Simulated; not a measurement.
`[OH][InH][ZnH]` + `CCCF` → `[OH][InH][F]` + `CC[CH2][ZnH]`  (formal exchange of groups at the In–Zn bond)

Computed with an electronic-structure code on PBE0-D4/def2-TZVP structures; ΔE is electronic, products minus reactants. CBS: MP2 limit from def2 TZ/QZ plus the TZ coupled-cluster correction, frozen cores. DFT in def2-TZVPP. B3LYP here is the variant with VWN-RPA as its local correlation; programs differ in this. def2 core potentials past Kr. For In outer-core shells are correlated without core-valence functions, which leaves a few kJ/mol of doubt a bond. Scalar relativity is left out up to krypton. One conformer a species, not always the lowest.

`[OH][InH][ZnH]`:

Cartesian coordinates in Å:
```
O -1.767 0.623 -0.119
In 0.115 0.394 0.541
Zn 1.381 -1.318 -0.928
H -2.275 1.251 0.399
H 0.405 1.403 1.926
H 2.141 -2.352 -1.819
```

`CCCF`:

Cartesian coordinates in Å:
```
C -0.749 -0.835 -0.633
C -0.272 -0.023 0.559
C 0.960 0.793 0.265
F 0.697 1.725 -0.728
H -0.981 -0.184 -1.478
H -1.648 -1.404 -0.389
H 0.017 -1.544 -0.958
H -1.063 0.650 0.903
H -0.035 -0.683 1.401
H 1.780 0.161 -0.092
H 1.296 1.344 1.149
```

`[OH][InH][F]`:

```xyz
5

O     0.191   -1.266    0.676
In   -0.007    0.454   -0.255
F     1.765    0.940   -0.891
H    -0.632   -1.606    1.036
H    -1.317    1.477   -0.566
```

`CC[CH2][ZnH]`:

Cartesian coordinates in Å:
```
C 0.402 -1.296 0.479
C 0.532 0.199 0.715
C -0.569 1.011 0.036
Zn -0.703 0.785 -1.904
H 0.491 -1.542 -0.586
H 1.172 -1.862 1.010
H -0.572 -1.663 0.817
H 0.524 0.387 1.796
H 1.516 0.534 0.365
H -1.542 0.741 0.466
H -0.440 2.079 0.245
H -0.813 0.627 -3.440
```

```tsv
level	ΔE (kJ/mol)	difference from CCSD(T)/CBS
PBE0-D4	-27.4	14.3
B3LYP-D4	-28.6	13.1
ωB97X-V	-34.6	7.1
ωB97M-V	-32.4	9.3
B2PLYP	-34.6	7.1
PBE	-30.4	11.3
r2SCAN	-38.4	3.3
PBE0	-24.6	17.1
B3LYP	-23.2	18.5
HF/def2-TZVPP	-4.4	37.3
MP2/def2-TZVPP	-51.6	-9.9
SCS-MP2/def2-TZVPP	-43.6	-1.9
CCSD/def2-TZVPP	-33.0	8.7
CCSD(T)/def2-TZVPP	-38.8	2.9
SCS-MP2/def2-QZVPP	-46.6	-4.9
HF/CBS(def2)	-8.4	33.3
CCSD(T)/CBS	-41.7	0
```

Largest T1 diagnostic among the species: 0.017.

The D4 term adds −5.4 kJ/mol with B3LYP and −2.8 kJ/mol with PBE0; it sums over pairs of atoms, weighted by their polarisabilities, and B3LYP, whose exchange is more repulsive, gets the larger term. From PBE to PBE0 (25 % exact exchange), in def2-TZVPP and without D4, ΔE moves by +5.8 kJ/mol.

CCSD(T)/CBS has its own doubt, a few kJ/mol and more with outer-core shells, so smaller differences from it don't rank the levels.

Wall-clock times of runs on species here (5 to 12 atoms): PBE0-D4/def2-TZVPP single point (4 runs), 1.5 to 3.7 s each on 2 to 4 threads; wB97X-V/def2-TZVPP single point (4 runs), 3.3 to 9.5 s each on 2 to 4 threads; wB97M-V/def2-TZVPP single point (4 runs), 4.5 to 14 s each on 2 to 4 threads; CCSD(T)/def2-QZVPP single point, 10 s on one NVIDIA H100 GPU, with 2 threads; PBE0-D4/def2-TZVP relaxation (4 runs), 9 to 25 s each on 2 to 4 threads; PBE0-D4/def2-TZVP vibrational analysis (2 runs), 61 to 71 s each on 4 threads. They ran on various AMD EPYC, Arm Neoverse and Intel Xeon processors. The hosts and some GPUs were shared, so the times are rough. The program was a development build.
